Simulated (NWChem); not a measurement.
```
               SMILES    formula  geometry optimised at
-  ------------------  ---------  ---------------------
A           FB1COC=N1   C2H3BFNO          PBE0/def2-SVP
B            O=C1COC1     C3H4O2    PBE-D3(BJ)/def2-SVP
C          CB1C=NC=N1    C3H5BN2          PBE0/def2-SVP
D  O=[C](O)[GeH2][Cl]  CH3ClGeO2          PBE0/def2-SVP
```

Rank by dipole moment, lowest first, as NWChem gives it at TPSSh/6-31G*. Flexible species stand in one conformer each, which need not be the lowest.

B (0.75 D), D (1.17 D), C (1.76 D), A (2.30 D)
